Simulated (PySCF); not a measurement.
# [Au(CN)2]− at several levels of theory

Computed with PySCF 2.14.0 (density fitting, no spin-orbit coupling) at the geometry relaxed with B3LYP:

```xyz
5
[Au(CN)2]− (singlet)
Au    0.0000    0.0000    0.0000
C     0.0000    0.0000    2.0197
N     0.0000    0.0000    3.1877
C     0.0000    0.0000   -2.0197
N     0.0000    0.0000   -3.1877
```

```json
{"level": "B3LYP", "basis": "Au def2-SVP with ECP60, C def2-SVP, N def2-SVP", "state": "singlet", "HOMO (eV)": "-3.46", "gap (eV)": "6.86", "charge on Au1 (e)": "-0.19", "dipole about the centre of mass (D)": "0.00", "largest force component (eV/Å)": "0.00"}
{"level": "TPSSh", "basis": "the same", "state": "singlet", "HOMO (eV)": "-2.97", "gap (eV)": "6.32", "charge on Au1 (e)": "-0.15", "dipole about the centre of mass (D)": "0.00", "largest force component (eV/Å)": "0.70"}
{"level": "revPBE", "basis": "the same", "state": "singlet", "HOMO (eV)": "-2.38", "gap (eV)": "5.41", "charge on Au1 (e)": "-0.25", "dipole about the centre of mass (D)": "0.00", "largest force component (eV/Å)": "1.82"}
{"level": "BLYP", "basis": "the same", "state": "singlet", "HOMO (eV)": "-2.29", "gap (eV)": "5.33", "charge on Au1 (e)": "-0.28", "dipole about the centre of mass (D)": "0.00", "largest force component (eV/Å)": "1.40"}
{"level": "B3LYP", "basis": "Au def2-TZVP with ECP60, C def2-TZVP, N def2-TZVP", "state": "singlet", "HOMO (eV)": "-3.72", "gap (eV)": "6.74", "charge on Au1 (e)": "0.03", "dipole about the centre of mass (D)": "0.00", "largest force component (eV/Å)": "0.97"}
{"level": "B3LYP", "basis": "Au x2c-SVPall, C x2c-SVPall, N x2c-SVPall", "state": "singlet", "HOMO (eV)": "-3.52", "gap (eV)": "7.09", "charge on Au1 (e)": "-0.06", "dipole about the centre of mass (D)": "0.00", "largest force component (eV/Å)": "0.15"}
```

Charges are Mulliken's, which hang on the basis. The relaxation used the grid (50, 194), these runs (75, 302) or, all-electron (x2c bases, spin-free X2C Hamiltonian), (99, 590).

What does CAM-B3LYP with Au def2-SVP with ECP60, C def2-SVP, N def2-SVP give here?

state singlet, HOMO (eV) -5.01, gap (eV) 9.42, charge on Au1 (e) -0.16, dipole about the centre of mass (D) 0.00, largest force component (eV/Å) 0.76. Time: 8.5 s on 2 threads of Intel(R) Xeon(R) Platinum 8375C CPU @ 2.90GHz (Ice Lake) (shared host), from an already converged density.

In the first row's basis the gap widens with exact exchange: 5.3 to 5.4 eV for BLYP, revPBE (none); 6.3 to 6.9 eV for TPSSh, B3LYP (a fixed share); 9.4 eV for CAM-B3LYP (rising or full at long range).
